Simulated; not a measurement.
## Molecular dynamics of CH6BFO3

Input file:

```yaml
crystal:
  periodic: [false, false, false]
  atoms:
    - { symbol: B, position_ang: [-0.2599, 0.6992, -0.6735] }
    - { symbol: O, position_ang: [0.8365, -0.251, 0.3037] }
    - { symbol: C, position_ang: [0.3111, -1.3763, 0.9664] }
    - { symbol: O, position_ang: [-1.5249, 0.2646, -0.5176] }
    - { symbol: O, position_ang: [0.2677, 1.0948, -1.8433] }
    - { symbol: H, position_ang: [0.6725, 0.862, 0.8976] }
    - { symbol: F, position_ang: [0.0805, 1.8411, 0.5203] }
    - { symbol: H, position_ang: [0.4142, -2.2455, 0.3149] }
    - { symbol: H, position_ang: [0.8881, -1.5395, 1.8796] }
    - { symbol: H, position_ang: [-0.7445, -1.2368, 1.2121] }
    - { symbol: H, position_ang: [-2.1116, 0.4854, -1.238] }
    - { symbol: H, position_ang: [1.1703, 1.4021, -1.8221] }
magnetization:
  spin_polarized: true
basis:
  gaussian: { orbitals: STO-3G }
hamiltonian:
  xc: pbe0
  dispersion: d4
md:
  timestep: 0.5
  n_steps: 150
  ensemble: nve
  temperature: 100.0
  initial_velocities: maxwell_boltzmann
  seed: 850875
```

Launched with:

```bash
$ dft run input.yaml --threads 1 --pin off --max-ram 2048MiB --backend cpu --events-out ev --progress --plain --runs-dir out
```

It starts from a rough guess of a transition structure, not a stationary point.

Output, in part (step lines, the closing report, with atoms numbered from 0):

```
md step     0: t =     0.00 fs  T =   100.0 K  F+E_penalty+E_count = -10515.28924106 eV  E_kin = 0.129260 eV  conserved = -10515.15998106 eV  (24 SCF iters)
md step     1: t =     0.50 fs  T =   136.3 K  F+E_penalty+E_count = -10515.33772586 eV  E_kin = 0.176134 eV  conserved = -10515.16159222 eV  (29 SCF iters)
md step     2: t =     1.00 fs  T =   192.9 K  F+E_penalty+E_count = -10515.41297270 eV  E_kin = 0.249333 eV  conserved = -10515.16363931 eV  (29 SCF iters)
md step     3: t =     1.50 fs  T =   246.3 K  F+E_penalty+E_count = -10515.48310874 eV  E_kin = 0.318334 eV  conserved = -10515.16477518 eV  (29 SCF iters)
[... lines left out ...]
Total energy: -10515.75406552 eV, -386.4468340739 hartree
Atom 0 at    -0.326771     1.079497    -0.582188 Å, force    -1.464480    -1.400746    -0.194653 eV/Å
Atom 1 at     1.093801    -0.444192     0.334820 Å, force    -0.815937    -0.763367     2.043570 eV/Å
Atom 2 at     0.250064    -1.514585     0.969157 Å, force    -0.509693    -0.298794    -0.630600 eV/Å
Atom 3 at    -1.548936     0.293228    -0.409220 Å, force     2.680494     1.043931    -1.591454 eV/Å
Atom 4 at     0.309784     1.054185    -1.871375 Å, force    -0.042875     0.728215     1.851371 eV/Å
Atom 5 at     1.457623    -0.059902     1.225913 Å, force    -0.006665     0.361286    -0.960166 eV/Å
Atom 6 at    -0.118621     1.976275     0.361753 Å, force     0.720970     0.595643     0.283627 eV/Å
Atom 7 at     0.084305    -2.306584     0.220616 Å, force     0.124875     0.082688    -0.295073 eV/Å
Atom 8 at     0.693432    -2.043326     1.847735 Å, force     0.177224     0.738608    -0.284613 eV/Å
Atom 9 at    -0.780106    -1.151383     1.230758 Å, force     0.737682     0.164960    -0.025266 eV/Å
Atom 10 at    -1.437560    -0.137970    -1.326776 Å, force    -1.073296    -0.725513     0.156510 eV/Å
Atom 11 at     1.098323     1.705127    -1.746555 Å, force    -0.528299    -0.526911    -0.353253 eV/Å
Dipole moment:     0.358563    -0.147524     0.259961 e Å
```

The steps, from the saved trajectory:

| time (fs) | T (K) | potential energy less start (eV) | conserved less start (meV/atom) |
| --- | --- | --- | --- |
| 0 | 100 | 0.000 | 0.00 |
| 2.5 | 300 | -0.262 | -0.31 |
| 5 | 462 | -0.471 | -0.25 |
| 7.5 | 534 | -0.564 | -0.26 |
| 10 | 470 | -0.484 | -0.43 |
| 12.5 | 220 | -0.156 | -0.10 |
| 15 | 261 | -0.213 | -0.35 |
| 17.5 | 351 | -0.327 | -0.18 |
| 20 | 481 | -0.496 | -0.31 |
| 22.5 | 457 | -0.465 | -0.28 |
| 25 | 366 | -0.345 | -0.14 |
| 27.5 | 434 | -0.436 | -0.43 |
| 30 | 401 | -0.391 | -0.13 |
| 32.5 | 542 | -0.576 | -0.41 |
| 35 | 551 | -0.587 | -0.30 |
| 37.5 | 490 | -0.507 | -0.19 |
| 40 | 510 | -0.534 | -0.33 |
| 42.5 | 427 | -0.424 | -0.09 |
| 45 | 494 | -0.514 | -0.37 |
| 47.5 | 495 | -0.512 | -0.13 |
| 50 | 662 | -0.732 | -0.45 |
| 52.5 | 566 | -0.606 | -0.30 |
| 55 | 416 | -0.411 | -0.15 |
| 57.5 | 489 | -0.508 | -0.39 |
| 60 | 432 | -0.430 | -0.05 |
| 62.5 | 516 | -0.543 | -0.43 |
| 65 | 410 | -0.402 | -0.12 |
| 67.5 | 513 | -0.538 | -0.33 |
| 70 | 530 | -0.560 | -0.40 |
| 72.5 | 386 | -0.371 | -0.12 |
| 75 | 456 | -0.465 | -0.39 |

The run went to its last step. The conserved energy stayed within 0.5 meV per atom of its start (net change -0.39 meV per atom), so the integration is sound. The kinetic energy rose, since the run started high on the potential surface and went downhill. It ends in pieces (BFH2O2 + CH4O), so much of that is their flight and rotation, not heat. A run of 0.075 ps of so small a system gives no equilibrium averages. The orbitals were unrestricted but ended closed-shell. Limits of this set-up: minimal basis.

The planned step would form B1–F7, O2–H6 and break B1–O2, H6–F7. These pairs go: B1–F7 1.69 → 1.32 Å, O2–H6 1.27 → 1.04 Å, B1–O2 1.75 → 2.28 Å, H6–F7 1.20 → 2.72 Å. In the last frame they stand as after the step (other bonds may differ from the relaxed reactants and products). It ends as BFH2O2 + CH4O. Pairs count as bonded within 1.25 times the sum of covalent radii (0.12 Å more for H–H).

Last frame:

```xyz
12
Properties=species:S:1:pos:R:3
B -0.327 1.079 -0.582
O 1.094 -0.444 0.335
C 0.250 -1.515 0.969
O -1.549 0.293 -0.409
O 0.310 1.054 -1.871
H 1.458 -0.060 1.226
F -0.119 1.976 0.362
H 0.084 -2.307 0.221
H 0.693 -2.043 1.848
H -0.780 -1.151 1.231
H -1.438 -0.138 -1.327
H 1.098 1.705 -1.747
```

The run took 7.7 min on 1 thread of Arm Neoverse V2, with other jobs on the host, peak memory 0.14 GiB.
